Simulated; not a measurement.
AgF, charge +1, doublet, at a GFN2-xTB geometry (such geometries of metal compounds can be far from the true shape) (the multiplicity is a formal guess) (core potentials on Ag).

Input for the program:
Input:
```yaml
crystal:
  periodic: [false, false, false]
  atoms:
    - {symbol: Ag, position_ang: [-0.00000000, -0.00000000, -0.30545203]}
    - {symbol: F, position_ang: [0.00000000, 0.00000000, 1.59513836]}
basis:
  gaussian:
    orbitals: def2-SV_P_.json
hamiltonian:
  xc: revpbe
total_charge: 1
magnetization: {spin_polarized: true, initial_magnetization: 1}
```
The basis file holds def2-SV(P) in the JSON format of the Basis Set Exchange.

Q: What <S^2> does REVPBE/def2-SV(P) run with an electronic-structure code give?

A: 0.752

Q: What total energy does REVPBE/def2-SV(P) give?

A: -246.3372 Eh

Q: What is the computed number of basis functions (REVPBE/def2-SV(P))?

A: 38
